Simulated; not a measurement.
Start from `BB(O)S` and change one atom or group to get `COB(O)S`.

PBE0-D4/def2-TZVP geometries, multiplicity 1. Each molecule was computed in one conformer, which needn't be the lowest.

```tsv
property	`BB(O)S`
size of the dipole moment (B3LYP/def2-TZVPP) / D	1.97
HOMO–LUMO gap (PBE/def2-TZVPP) / eV	3.35
LUMO energy (B3LYP/def2-TZVPP) / eV	-2.37
LUMO energy (PBE/def2-TZVPP) / eV	-3.13
HOMO–LUMO gap (PBE0/def2-TZVPP) / eV	5.51
size of the dipole moment (PBE/def2-TZVPP) / D	1.77
```

Q: Give the same properties after the change, and the shifts. (Best estimate.)

A: Computed: 
```tsv
property	`COB(O)S`	shift
size of the dipole moment (B3LYP/def2-TZVPP) / D	1.38	-0.59
HOMO–LUMO gap (PBE/def2-TZVPP) / eV	6.05	2.70
LUMO energy (B3LYP/def2-TZVPP) / eV	0.36	2.73
LUMO energy (PBE/def2-TZVPP) / eV	-0.23	2.90
HOMO–LUMO gap (PBE0/def2-TZVPP) / eV	8.23	2.72
size of the dipole moment (PBE/def2-TZVPP) / D	1.35	-0.42
```

With PBE0 the HOMO rises by 0.13 eV and the LUMO rises by 2.85 eV, so the gap widens by about 2.72 eV. PBE moves the HOMO by 0.20 eV and ωB97M-V by 0.11 eV. Dipoles are sizes alone; their direction can turn.

B3LYP here is the variant with VWN-RPA as its local correlation; programs differ in this.

Positive LUMOs are unbound, so they and the gaps depend on the basis.

Wall-clock times of runs on species here (8 to 10 atoms): PBE0-D4/def2-TZVPP single point (2 runs), 2.6 to 4.3 s each; PBE0-D4/def2-TZVP vibrational analysis, 87 s. They ran on 2 threads of AMD EPYC 7R13 or Arm Neoverse V2. The hosts were shared with other jobs. The program was a development build.
